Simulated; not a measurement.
Results of a calculation; reference values are marked as such.
Problem. These are the eigenvalues of the occupied orbitals of an atom or ion with whole-number occupations (Ry). Level of theory: scalar-relativistic Kohn-Sham, PBEsol, spin-polarised, spherical densities, finite nucleus; Fermi nuclear charge, rms radius of each element as measured or else 0.836 A^(1/3) + 0.57 fm (a radial shooting solver on a logarithmic mesh with Libxc functionals).

orbital  eigenvalue
1s down   -8295.417
1s up     -8295.417
2s up     -1545.534
2s down   -1545.533
2p up     -1290.030
2p down   -1290.029
3s up     -389.4254
3s down   -389.4138
3p up     -318.2528
3p down   -318.2409
3d up     -255.1993
3d down   -255.1896
4s up     -99.14832
4s down   -99.13963
4p up     -75.87191
4p down   -75.86434
4d up     -52.01534
4d down   -52.00706
4f up     -26.59250
4f down   -26.58028
5s up     -22.58082
5s down   -22.53895
5p up     -15.43462
5p down   -15.37911
5d up      -7.81512
5d down    -7.74312
6s up      -4.34217
6s down    -4.24491
6p up      -2.63060
6p down    -2.53280
5f up      -1.15038
6d up      -1.06432

Which element is it, and in what charge state? The configuration may be excited. Open shells, if any, are filled with parallel spins first.

Solution. Z = 91, protactinium, charge +2: Pa2+ in [Rn] 5f2 6d1. The list shows which subshells hold electrons but not how many an open one holds; the 1s level, -4147.7 hartree, gives Z - s = 91.1 by -(Z - s)^2/2, which with screening and relativity narrows Z to a few neighbours, and the depths of the outer levels then fix element, charge and occupations together.

The run behind this took 0.35 s of wall time on one thread (processor not recorded).
